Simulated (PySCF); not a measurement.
Order these species by their calculated properties.

Species are written as SMILES; each is one conformer at its optimised geometry, gas phase (atoms past krypton carry core potentials, spin–orbit coupling is left out). Electronic properties by PySCF.

The conformers computed, where there is a choice (atom-mapped SMILES and torsion angles):
- `[CH3:1][S:2][c:3]1[cH:4][cH:5][cH:6][cH:7][cH:8]1`: C1–S2–C3–C4 0°
- `[CH2:1]=[C:2]([CH3:3])[O:4][CH3:5]`: C1–C2–O4–C5 0°
- `[CH3:1]/[CH:2]=[CH:3]/[O:4][CH3:5]`: C2–C3–O4–C5 0°
- `[CH2:1]=[CH:2][S:3](=[O:4])(=[O:5])[CH2:6][CH3:7]`: C1–C2–S3–O4 1°, C2–S3–C6–C7 -68°
- `[CH3:1]/[CH:2]=[CH:3]/[c:4]1[cH:5][cH:6][cH:7][s:8]1`: C2–C3–C4–C5 180°
- `[CH2:1]=[CH:2][CH2:3][O:4][CH3:5]`: C1–C2–C3–O4 -132°, C2–C3–O4–C5 -178°

The conformers of `CCP1CCCCC1` and `C=C[C@@H]1CC[C@H](B(O)O)C1` aren't listed.

(1) Rank by smallest rotational constant, highest first (PBE0-D3(BJ)/def2-SVP).
A. `CSc1ccccc1`
B. `C=C(C)OC`
C. `[PH3]->[Hf](<-[PH3])([Br])([Br])([Br])[Br]`
D. `C=CS(=O)(=O)CC`
E. `C/C=C/OC`
F. `C/C=C/C1=CC=CS1`

(2) Rank by HOMO–LUMO gap, lowest first (CAM-B3LYP/def2-SVPD at PBE0-D3(BJ)/def2-SVP geometries).
A. `[N]#[W]([NH2])([NH2])[NH2]`
B. `C(C)(=C)OC`
C. `[C@@H]1(C=C)CC[C@H](B(O)O)C1`
D. `CCP1CCCCC1`
E. `C/C=C/OC`
F. `C=CCOC`

(3) Give the two extremes of that set in kcal/mol.

(4) Rank by lowest triplet excitation (Tamm–Dancoff), lowest first (TDA CAM-B3LYP/def2-SVPD at PBE0-D3(BJ)/def2-SVP geometries).
A. `C/C=C/OC`
B. `[N]#[W]([NH2])([NH2])[NH2]`
C. `CCP1CCCCC1`
D. `C=C(C)OC`

(5) By how much do the two ends of that ranking differ?

(6) Rank by HOMO energy, lowest first (CAM-B3LYP/def2-SVPD at PBE0-D3(BJ)/def2-SVP geometries).
A. `C/C=C/OC`
B. `C=CCOC`
C. `C=C(C)OC`
D. `[N]#[W]([NH2])([NH2])[NH2]`
E. `CCP1CCCCC1`

(7) By how much do the two ends of that ranking differ?

(8) Rank by static isotropic polarisability, lowest first (CAM-B3LYP/def2-SVPD at PBE0-D3(BJ)/def2-SVP geometries).
A. `CCP1CCCCC1`
B. `C=C(C)OC`
C. `C=C[C@@H]1CC[C@H](B(O)O)C1`
D. `[N]#[W]([NH2])([NH2])[NH2]`

(9) Give the two extremes of that set as polarisability volumes in Å³.

(10) Rank by lowest singlet excitation, lowest first (TDDFT CAM-B3LYP/def2-SVPD at PBE0-D3(BJ)/def2-SVP geometries).
A. `C=C[C@@H]1CC[C@H](B(O)O)C1`
B. `[N]#[W]([NH2])([NH2])[NH2]`
C. `C=CCOC`
D. `C=C(C)OC`
E. `C/C=C/OC`

(11) Give the two extremes of that set as wavelengths.

Results:

(1) B (2.939 GHz), E (2.344 GHz), D (1.612 GHz), A (0.922 GHz), F (0.827 GHz), C (0.249 GHz).

(2) C (8.66 eV), A (8.87 eV), D (8.98 eV), E (9.12 eV), B (9.28 eV), F (10.03 eV).

(3) `C=C[C@@H]1CC[C@H](B(O)O)C1`: 200 kcal/mol; `C=CCOC`: 231 kcal/mol.

(4) A (4.29 eV), D (4.41 eV), B (4.78 eV), C (5.36 eV).

(5) By 1.07 eV, between `CCP1CCCCC1` and `C/C=C/OC`.

(6) B (-8.82 eV), D (-8.49 eV), C (-7.89 eV), A (-7.68 eV), E (-7.57 eV).

(7) By 1.25 eV, between `CCP1CCCCC1` and `C=CCOC`.

(8) B (56.0 au), D (73.3 au), C (103.6 au), A (108.2 au).

(9) `C=C(C)OC`: 8.29 Å³; `CCP1CCCCC1`: 16.03 Å³.

(10) B (5.55 eV), E (6.26 eV), D (6.36 eV), C (6.95 eV), A (7.09 eV).

(11) `[N]#[W]([NH2])([NH2])[NH2]`: 224 nm; `C=C[C@@H]1CC[C@H](B(O)O)C1`: 175 nm.

Wall-clock times: PBE0-D3(BJ)/def2-SVP geometry optimisation (6 runs, 13 to 16 atoms), 33 s to 52 min each; TDDFT CAM-B3LYP/def2-SVPD (6 runs, 11 to 23 atoms), 31 s to 3.6 min each. They ran on one thread of AMD EPYC or Arm Neoverse V1 (where recorded). The times give a sense of scale, and aren't a controlled comparison. Some hosts were shared, so the times are rough.
